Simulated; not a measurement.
Rn V, 82 electrons, occupied as [Xe] 4f14 5d10 6s1.5 6p2 5f0.5 (fractional occupations, a model configuration). All-electron calculation, scalar-relativistic Kohn-Sham, PBE, spin-polarised, spherical densities, point nucleus; open shells are filled with parallel spins first (spin-orbit coupling, left out, can overturn this in heavy ions). Program: a radial shooting solver on a logarithmic mesh with Libxc functionals.

Normalised radial functions P(r) = r R(r), r in bohr:

r,5d up,5d down
0.002609,0.0002,0.0002
0.003508,0.0005,0.0005
0.004755,0.0010,0.0010
0.006393,0.0022,0.0022
0.008595,0.0048,0.0049
0.01165,0.0105,0.0105
0.01566,0.0217,0.0219
0.02105,0.0437,0.0441
0.02853,0.0852,0.0859
0.03836,0.1523,0.1536
0.05158,0.2480,0.2500
0.0699,0.3550,0.3579
0.09398,0.4068,0.4101
0.1274,0.3060,0.3085
0.1713,0.0001,0.0000
0.2302,-0.4005,-0.4039
0.312,-0.5882,-0.5929
0.4195,-0.2828,-0.2846
0.564,0.3929,0.3968
0.7644,0.9885,0.9967
1.028,1.0865,1.0925
1.382,0.7689,0.7638
1.873,0.3581,0.3458
2.518,0.1072,0.1010
3.412,0.0168,0.0155
4.588,0.0013,0.0011
6.168,0.0000,0.0000

5d up: eigenvalue -90.251 eV, 2 radial nodes at r = 0.171, 0.480 bohr, <r> = 1.07 bohr, 90 % of the charge inside 1.58 bohr. 5d down: eigenvalue -89.497 eV, 2 radial nodes at r = 0.171, 0.479 bohr, <r> = 1.06 bohr, 90 % of the charge inside 1.56 bohr.

Run time: the calculation behind this took 0.33 s of wall time on one thread (processor not recorded).
